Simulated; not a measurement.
Reactions of CH7FN2Si (`NC[SiH](N)F`).

Gas-phase electronic energies from the program, PBE0-D4/def2-TZVP geometries. CBS: MP2 limit from def2 TZ/QZ plus the TZ coupled-cluster correction, frozen cores. This one scheme is used for every species. Functionals use def2-TZVPP. Triplets are unrestricted, without spin–orbit coupling. Each species was taken in one conformer, which may not be the lowest. Close contacts that the SMILES don't draw, and that count in the energies: Al···F 2.03 Å in `N[SiH](F)[CH2][AlH2]`.

```tsv
reaction	B2PLYP (kJ/mol)
`NC[SiH](N)F` + CH₄ → `C[SiH](N)CN` + H–F	174
`NC[SiH](N)F` → `CN[SiH](N)F`	-79
`NC[SiH](N)F` + CH₄ → `C[SiH](F)CN` + NH₃	76
`NC[SiH](N)F` + `[AlH3]` → `N[SiH](F)[CH2][AlH2]` + NH₃	-128
`NC[SiH](N)F` + NH₃ → `NC[SiH](N)N` + H–F	111
`NC[SiH](N)F` + `N[SiH](O)O` → `N[Si@H](F)O[Si@@H](N)O` + CH₃NH₂	-142
`NC[SiH](N)F` + `N[SiH](S)Cl` → `N[Si@H](F)S[Si@@H](N)Cl` + CH₃NH₂	-66
`NC[SiH](N)F` → `NCN` + `F[SiH]`	321
`NC[SiH](N)F` + HCl → `N[SiH](F)Cl` + CH₃NH₂	-112
`NC[SiH](N)F` → `[CH2]` (triplet) + `N[SiH](N)F`	308
```

Give the CCSD(T)/CBS values in the same order. (Estimate.)

The program gave: 162, -77, 73, -136, 102, -140, -70, 331, -108, 317 kJ/mol.

Largest T1 diagnostic: 0.015, for `F[SiH]`.

Wall-clock times of runs on species here: PBE0-D4/def2-TZVP vibrational analysis (16 runs), 1.2 s to 3.5 min each. They ran on 2 to 4 threads of various AMD EPYC, Arm Neoverse and Intel Xeon processors (where recorded). Some shared hosts; development build.
